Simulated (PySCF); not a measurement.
Members of one series of related molecules.

All values: B3LYP/def2-SVPD (PySCF) at GFN2-xTB geometries, gas phase, one conformer each. Core orbitals are frozen in the response; Δα² is half the sum of the squared differences of the principal polarisabilities.

Question: Rank by HOMO–LUMO gap, highest first.
A. `O=C=Pc1ccsc1`
B. `CC(=O)CP=C=O`
C. `O=C=PC1CC1`
D. `P(C(OC)=O)=C=O`

Answer: D (4.50 eV), C (4.27 eV), A (3.80 eV), B (3.68 eV).

Question: Rank by HOMO energy, highest first.
A. `COCP=C=O`
B. `O=C=PC1CCC1`
C. `O=C=Pc1cscc1`
D. `O=C=PC(F)(C(F)(F)F)F`
E. `O=C=PCCC(F)(F)F`
F. `COC(=O)P=C=O`

Answer: C (-6.10 eV), B (-6.28 eV), A (-6.55 eV), E (-6.77 eV), F (-7.02 eV), D (-7.45 eV).

Question: Rank by dipole moment, highest first.
A. `[CH3:1][C:2](=[O:3])[CH2:4][P:5]=[C:6]=[O:7]` with C1–C2–C4–P5 -175°, C2–C4–P5–C6 -3°
B. `[O:1]=[C:2]=[P:3][CH2:4][CH2:5][C:6]([F:7])([F:8])[F:9]` with C2–P3–C4–C5 -72°, P3–C4–C5–C6 -175°
C. `[CH3:1][O:2][C:3](=[O:4])[P:5]=[C:6]=[O:7]` with C1–O2–C3–O4 0°, O2–C3–P5–C6 180°
D. `[O:1]=[C:2]=[P:3][c:4]1[cH:5][cH:6][cH:7][s:8]1` with C2–P3–C4–C5 180°
E. `[O:1]=[C:2]=[P:3][c:4]1[cH:5][cH:6][s:7][cH:8]1` with C2–P3–C4–C5 1°
F. `[O:1]=[C:2]=[P:3][CH2:4][CH2:5][CH2:6][OH:7]` with C2–P3–C4–C5 -67°, P3–C4–C5–C6 -179°, C4–C5–C6–O7 -62°, C5–C6–O7–H -60°

Answer: A (6.16 D), C (2.55 D), D (1.96 D), F (1.72 D), E (1.39 D), B (1.17 D).

All values together:

```csv
SMILES,change,formula,μ (D),HOMO (eV),LUMO (eV),α (Å³),Δα (Å³),electrons,α per electron (Å³)
CC[C@@H](C)P=C=O,parent,C5H9OP,2.30,-6.33,-1.91,13.36,4.58,62,0.215
CC(=O)CP=C=O,sBu replaced by CH2COCH3,C4H5O2P,6.16,-5.71,-2.03,11.96,5.74,60,0.199
COCP=C=O,sBu replaced by CH2OCH3,C3H5O2P,2.35,-6.55,-2.10,10.75,4.64,54,0.199
O=C=PCCCO,sBu replaced by C3H6OH,C4H7O2P,1.72,-6.36,-2.10,12.23,4.21,62,0.197
O=C=PC1CCC1,sBu replaced by cBu,C5H7OP,2.37,-6.28,-2.08,12.50,3.34,60,0.208
O=C=Pc1cccs1,sBu replaced by 2-thienyl,C5H3OPS,1.96,-6.00,-2.41,15.43,10.44,72,0.214
O=C=PCCC(F)(F)F,sBu replaced by CH2CH2CF3,C4H4F3OP,1.17,-6.77,-2.47,11.71,4.26,78,0.150
O=C=PC(F)(F)C(F)(F)F,sBu replaced by C2F5,C3F5OP,1.23,-7.45,-3.07,10.10,3.81,86,0.117
O=C=Pc1ccsc1,sBu replaced by 3-thienyl,C5H3OPS,1.39,-6.10,-2.30,15.50,11.14,72,0.215
O=C=PC1CC1,sBu replaced by cPr,C4H5OP,2.12,-6.30,-2.03,11.05,5.55,52,0.213
COC(=O)P=C=O,sBu replaced by COOCH3,C3H3O3P,2.55,-7.02,-2.52,11.02,7.37,60,0.184
CCCCP=C=O,sBu replaced by nBu,C5H9OP,2.35,-6.29,-2.02,13.33,4.51,62,0.215
```

Conformers: `[CH3:1][CH2:2][C@@H:3]([CH3:4])[P:5]=[C:6]=[O:7]` with C1–C2–C3–C4 173°, C2–C3–P5–C6 99°; `[CH3:1][C:2](=[O:3])[CH2:4][P:5]=[C:6]=[O:7]` with C1–C2–C4–P5 -175°, C2–C4–P5–C6 -3°; `[CH3:1][O:2][CH2:3][P:4]=[C:5]=[O:6]` with C1–O2–C3–P4 -68°, O2–C3–P4–C5 -71°; `[O:1]=[C:2]=[P:3][CH2:4][CH2:5][CH2:6][OH:7]` with C2–P3–C4–C5 -67°, P3–C4–C5–C6 -179°, C4–C5–C6–O7 -62°, C5–C6–O7–H -60°; `[O:1]=[C:2]=[P:3][CH:4]1[CH2:5][CH2:6][CH2:7]1` with C2–P3–C4–C5 54°, P3–C4–C5–C6 -137°, C4–C5–C6–C7 12°, C5–C6–C7–C4 -12°, P3–C4–C7–C6 137°; `[O:1]=[C:2]=[P:3][c:4]1[cH:5][cH:6][cH:7][s:8]1` with C2–P3–C4–C5 180°; `[O:1]=[C:2]=[P:3][CH2:4][CH2:5][C:6]([F:7])([F:8])[F:9]` with C2–P3–C4–C5 -72°, P3–C4–C5–C6 -175°; `[O:1]=[C:2]=[P:3][C:4]([F:5])([F:6])[C:7]([F:8])([F:9])[F:10]` with C2–P3–C4–F5 51°; `[O:1]=[C:2]=[P:3][c:4]1[cH:5][cH:6][s:7][cH:8]1` with C2–P3–C4–C5 1°; `[O:1]=[C:2]=[P:3][CH:4]1[CH2:5][CH2:6]1` with C2–P3–C4–C5 94°; `[CH3:1][O:2][C:3](=[O:4])[P:5]=[C:6]=[O:7]` with C1–O2–C3–O4 0°, O2–C3–P5–C6 180°; `[CH3:1][CH2:2][CH2:3][CH2:4][P:5]=[C:6]=[O:7]` with C1–C2–C3–C4 68°, C2–C3–C4–P5 172°, C3–C4–P5–C6 72°.

Q: Give the shifts from the parent, `CC[C@@H](C)P=C=O`.

A: 
| SMILES | change in μ (D) | change in HOMO (eV) | change in LUMO (eV) | change in mean α (Å³) |
| --- | --- | --- | --- | --- |
| CC(=O)CP=C=O | +3.86 | +0.62 | -0.12 | -1.40 |
| COCP=C=O | +0.05 | -0.22 | -0.19 | -2.61 |
| O=C=PCCCO | -0.58 | -0.03 | -0.19 | -1.13 |
| O=C=PC1CCC1 | +0.07 | +0.05 | -0.17 | -0.86 |
| O=C=Pc1cccs1 | -0.34 | +0.33 | -0.50 | +2.07 |
| O=C=PCCC(F)(F)F | -1.13 | -0.44 | -0.56 | -1.65 |
| O=C=PC(F)(F)C(F)(F)F | -1.07 | -1.12 | -1.16 | -3.26 |
| O=C=Pc1ccsc1 | -0.91 | +0.23 | -0.39 | +2.14 |
| O=C=PC1CC1 | -0.18 | +0.03 | -0.12 | -2.31 |
| COC(=O)P=C=O | +0.25 | -0.69 | -0.61 | -2.34 |
| CCCCP=C=O | +0.05 | +0.04 | -0.11 | -0.03 |

Q: How closely does the mean polarisability follow the number of electrons in this set?

A: The correlation coefficient is 0.13; α per electron runs from 0.117 to 0.215 Å³.

Time and hardware: 12 timed runs behind this (TDDFT B3LYP/def2-SVPD; inputs of 10 to 16 atoms) needed 16 to 84 s of wall time each (median 35 s), on one thread of various Arm Neoverse processors (where recorded). Some hosts were shared, so the times are rough.
